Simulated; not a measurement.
Es68+, configuration [Ar] 3d10 4s2 4p1. Calculated with a radial shooting solver on a logarithmic mesh with Libxc functionals: non-relativistic Kohn-Sham, LDA (Slater exchange, Perdew-Wang correlation), spin-unpolarised, spherical densities, point nucleus; relativity is left out, which matters for an element this heavy.

Normalised radial functions P(r) = r R(r), r in bohr:

r               2s      2p
0.0005739   0.3577  0.0059
0.000816    0.4963  0.0117
0.00117     0.6864  0.0236
0.001663    0.9278  0.0467
0.002384    1.2336  0.0925
0.003389    1.5753  0.1780
0.004858    1.9180  0.3402
0.006963    2.1417  0.6302
0.009901    2.0596  1.1036
0.01419     1.4183  1.8397
0.02018     0.0679  2.7834
0.02892    -1.9001  3.7568
0.04113    -3.6641  4.2495
0.05895    -4.1845  3.7751
0.08382    -3.0438  2.4068
0.1201     -1.2784  0.9405
0.1708     -0.2730  0.1949
0.2448     -0.0212  0.0151
0.3482     -0.0005  0.0003
0.499      0.0000  0.0000
0.7096     0.0000  0.0000

2s: eigenvalue -24906 eV, 1 radial node at r = 0.0205 bohr, <r> = 0.0636 bohr, 90 % of the charge inside 0.0972 bohr. 2p: eigenvalue -24313 eV, 0 radial nodes, <r> = 0.0535 bohr, 90 % of the charge inside 0.0862 bohr.

The calculation behind this needed 0.06 s on one thread (processor not recorded).
